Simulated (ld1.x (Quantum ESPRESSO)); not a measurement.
**Pseudopotential generation for gold: PAW, PW91, scalar-relativistic.**

- Element: gold
- Generator: ld1.x (Quantum ESPRESSO) 7.5
- Type: PAW
- Functional: PW91
- Relativity: scalar-relativistic
- Frozen core: [Xe] 4f14
- Valence charge: 11
- Reference configuration: 5d9 6s0 6p0 (charge +2)
- Partial waves: 6s (bound, empty): rcut 1.55, rcutus 1.70 bohr; 6s channel at -1.25 Ry: rcut 1.55, rcutus 1.70 bohr; 6p (bound, empty): rcut 2.10, rcutus 2.75 bohr; 6p channel at 1.7 Ry: rcut 2.10, rcutus 2.75 bohr; 5d (bound): rcut 1.65, rcutus 2.10 bohr; 5d channel at -1.1 Ry: rcut 1.65, rcutus 2.10 bohr
- Local potential: all-electron potential smoothed inside 2.15 bohr (lloc = -1)
- Core correction: Bessel-smoothed model core inside 0.85 bohr
- Augmentation charge: BESSEL, radius 1.55 bohr

Calculated quality:

```
Cutoffs needed                            : 25 Ry and 40 Ry (the cutoffs (Ry, on a coarse ladder) from which the occupation-weighted sum of valence levels, in a spherical-Bessel basis at the reference potential, stays within 10 and 1 mRy of its value at 400 Ry)
Ghost test                                : ghost state, extra bound levels that the all-electron valence spectrum of the same l lacks: s at -124.0 eV; a true bound ghost makes a file unfit for plane-wave use (spherical-Bessel basis up to 400 Ry, 20 bohr box)
Configuration tests                       : 5 of 7 tests not solved or not reliable; not counted: 5d9 6s2 6p0 (solver errors, printed error -15.6 eV); 5d9 6s1 6p0 (solver errors, printed error -4.2 eV); 5d10 6s1 6p0 (solver errors, printed error -3.7 eV); 2 more
Lowest eigenvalue of the overlap operator : 0.04 (s channel)
```

Generation and tests took about 4.9 s on one core of a shared server CPU.
